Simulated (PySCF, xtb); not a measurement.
acetone (C₃H₆O), SMILES C(C)(C)=O. Atoms are numbered in the order given.

```xyz
10

C     -1.3070     0.0000     0.6087
C      0.0000     0.0000    -0.1623
C      1.3070     0.0000     0.6087
O      0.0000     0.0000    -1.3711
H     -1.8864    -0.8774     0.3154
H     -1.1727     0.0000     1.6886
H     -1.8864     0.8774     0.3154
H      1.8864    -0.8774     0.3154
H      1.8864     0.8774     0.3154
H      1.1727     0.0000     1.6886
```

The structure is a stationary point at B3LYP-D3(BJ)/def2-TZVP.

Level of theory: C-PCM-ωB97X/def2-SVP run with PySCF 2.14.0.

The values are the electrostatic part of the solvation free energy, E(continuum) − E(gas) at the gas-phase geometry, in a cavity of scaled van der Waals radii (PySCF's table); cavitation and dispersion terms are not included. In vacuum the orbital gap is 11.55 eV. The dipole moment in vacuum is 2.66 D.

**Question.** Estimate the values in water (ε = 78.36), acetone (ε = 20.49), methanol (ε = 32.61). (An estimate is asked for; the answer gives what the named calculation found.)

**Answer.** 
```json
[
 {"solvent": "water", "ε": "78.36", "ΔG(elec) (kcal/mol)": "-4.8", "dipole (D)": "3.39", "gap (eV)": "11.70"},
 {"solvent": "acetone", "ε": "20.49", "ΔG(elec) (kcal/mol)": "-4.6", "dipole (D)": "3.36", "gap (eV)": "11.69"},
 {"solvent": "methanol", "ε": "32.61", "ΔG(elec) (kcal/mol)": "-4.7", "dipole (D)": "3.37", "gap (eV)": "11.70"}
]
```

For comparison, GFN2-xTB/ALPB(water) (xtb, at the GFN2-xTB geometry, all terms of that model) gives -3.3 kcal/mol.
